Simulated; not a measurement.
Reactions of CH8AlNSi (`C[NH][AlH][SiH3]`).

Isolated molecules relaxed with PBE0-D4/def2-TZVP; ΔE leaves out vibrations. CCSD(T)/CBS adds triple-zeta CCSD(T) − MP2 to the extrapolated MP2 energy (def2 sets, frozen cores). This one scheme is used for every species, atoms too. For atomizations the MP2-based limit and the directly extrapolated one differ by several kJ/mol either way, and by 10 to 25 for some Ge, Se and Sn compounds, so smaller differences from it don't rank the levels. DFT in def2-TZVPP. B3LYP here is the variant with VWN-RPA as its local correlation; programs differ in this. Open shells (•) are unrestricted, without spin–orbit coupling. Spin–orbit coupling would lower the free atoms: a little for Al, C, Si. Elements past krypton have def2 core potentials. For Br, Ge, In, Se outer-core shells are correlated without core-valence functions, so the limit isn't a true one: a few kJ/mol of doubt a bond, and 10 to 20 or more in all where bonds break to atoms. Scalar relativity is left out up to krypton. Each species was taken in one conformer, which may not be the lowest. Close contacts that the SMILES don't draw, and that count in the energies: Al···S 2.55 Å in `F[CH](S)[AlH][SiH3]`.

```json
{"reaction": "`C[NH][AlH][SiH3]` + `[OH][Ge][F]` → `[F][Ge][O][SiH3]` + `C[NH][AlH2]`", "B3LYP-D4 (kJ/mol)": "-89", "PBE-D4 (kJ/mol)": "-60", "ωB97M-V (kJ/mol)": "-92", "CCSD(T)/CBS(def2) (kJ/mol)": "-88"}
{"reaction": "`C[NH][AlH][SiH3]` → `[NH2][AlH][CH2][SiH3]`", "B3LYP-D4 (kJ/mol)": "-82", "PBE-D4 (kJ/mol)": "-72", "ωB97M-V (kJ/mol)": "-95", "CCSD(T)/CBS(def2) (kJ/mol)": "-90"}
{"reaction": "`C[NH][AlH][SiH3]` + `NC1O[SiH2]O1` → `C[NH][AlH][NH2]` + `[SiH3]C1O[SiH2]O1`", "B3LYP-D4 (kJ/mol)": "-71", "PBE-D4 (kJ/mol)": "-47", "ωB97M-V (kJ/mol)": "-73", "CCSD(T)/CBS(def2) (kJ/mol)": "-73"}
{"reaction": "`C[NH][AlH][SiH3]` + HBr → `[SiH3][AlH][Br]` + CH₃NH₂", "B3LYP-D4 (kJ/mol)": "-65", "PBE-D4 (kJ/mol)": "-65", "ωB97M-V (kJ/mol)": "-69", "CCSD(T)/CBS(def2) (kJ/mol)": "-70"}
{"reaction": "`C[NH][AlH][SiH3]` + `[CH2]1[CH2][AlH]1` → `[SiH3][AlH][Al]1[CH2][CH2]1` + CH₃NH₂", "B3LYP-D4 (kJ/mol)": "66", "PBE-D4 (kJ/mol)": "40", "ωB97M-V (kJ/mol)": "78", "CCSD(T)/CBS(def2) (kJ/mol)": "65"}
{"reaction": "`C[NH][AlH][SiH3]` + `C[SeH]` → `C[Se][SiH3]` + `C[NH][AlH2]`", "B3LYP-D4 (kJ/mol)": "-50", "PBE-D4 (kJ/mol)": "-40", "ωB97M-V (kJ/mol)": "-55", "CCSD(T)/CBS(def2) (kJ/mol)": "-53"}
{"reaction": "`C[NH][AlH][SiH3]` + `FCS` → `F[CH](S)[AlH][SiH3]` + CH₃NH₂", "B3LYP-D4 (kJ/mol)": "99", "PBE-D4 (kJ/mol)": "82", "ωB97M-V (kJ/mol)": "93", "CCSD(T)/CBS(def2) (kJ/mol)": "96"}
{"reaction": "`C[NH][AlH][SiH3]` + `[OH][In]([F])[SH]` → `[F][In]([SH])[O][SiH3]` + `C[NH][AlH2]`", "B3LYP-D4 (kJ/mol)": "-89", "PBE-D4 (kJ/mol)": "-60", "ωB97M-V (kJ/mol)": "-94", "CCSD(T)/CBS(def2) (kJ/mol)": "-91"}
{"reaction": "`C[NH][AlH][SiH3]` + `C=C([SiH3])CF` → `F[CH2][AlH][SiH3]` + `C=C([SiH3])NC`", "B3LYP-D4 (kJ/mol)": "131", "PBE-D4 (kJ/mol)": "122", "ωB97M-V (kJ/mol)": "135", "CCSD(T)/CBS(def2) (kJ/mol)": "142"}
{"reaction": "`C[NH][AlH][SiH3]` → Al• + C• + 8 H• + N• + Si•", "B3LYP-D4 (kJ/mol)": "3855", "PBE-D4 (kJ/mol)": "3859", "ωB97M-V (kJ/mol)": "3851", "CCSD(T)/CBS(def2) (kJ/mol)": "3850"}
```

Largest T1 diagnostic: 0.018, for Al•.

Wall times of runs on species here (2 to 14 atoms): PBE-D4/def2-TZVPP single point (22 runs), 0.55 to 5.5 s each on 2 to 4 threads; PBE0-D4/def2-TZVPP single point (22 runs), 0.5 to 7 s each on 2 to 4 threads; B97M-V/def2-TZVPP single point (17 runs), 1.4 to 22 s each on 2 to 4 threads; wB97M-V/def2-TZVPP single point (22 runs), 1.5 to 26 s each on 2 to 4 threads; CCSD(T)/def2-TZVPP single point (22 runs), 0.89 s to 7.3 min each on 2 to 4 threads, plus one NVIDIA H100 GPU for one of the runs; PBE0-D4/def2-TZVP vibrational analysis (17 runs), 3.5 s to 4.4 min each on 2 to 4 threads. They ran on various AMD EPYC, Arm Neoverse and Intel Xeon processors (where recorded). Some hosts and some GPUs were shared with other jobs. The program was a development build.
